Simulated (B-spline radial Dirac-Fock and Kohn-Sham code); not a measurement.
Lr: M4-N45N45 lines in intermediate coupling

System: atomic lawrencium, configuration [Rn] 5f14 7s1 7p2 (an excited configuration).

The computed values come from a B-spline atomic structure program: Dirac-Fock energy differences between relaxed states, corrected for Breit and QED terms. The two-hole levels come from diagonalising the Coulomb interaction among the jj configurations; intensities are independent-particle Coulomb rates. Kinetic energies are from the vacuum level. No correlation. Open outer shells are spectators and are not coupled to the holes.

```
kinetic energy (eV)  J  leading jj holes (weight)  leading LS term (weight)  intensity (%)
             2728.4  0                N4N4 (1.00)                ³P0 (0.54)            8.5
             2742.3  2                N4N4 (1.00)                ³F2 (0.63)           25.8
             2814.6  4                N4N5 (1.00)                ¹G4 (0.84)           28.6
             2815.5  1                N4N5 (1.00)                ³P1 (1.00)            8.9
             2817.8  2                N4N5 (1.00)                ³P2 (0.51)           13.3
             2823.4  3                N4N5 (1.00)                ³F3 (1.00)           14.3
             2883.3  0                N5N5 (1.00)                ¹S0 (0.54)            0.1
             2895.1  2                N5N5 (1.00)                ¹D2 (0.48)            0.4
             2900.0  4                N5N5 (1.00)                ³F4 (0.84)            0.2
```

The strongest line, by its leading LS label ¹G4, lies at 2814.6 eV. The mean weight of the leading component is 1.00 in jj and 0.71 in LS coupling, so jj labels describe these levels better.
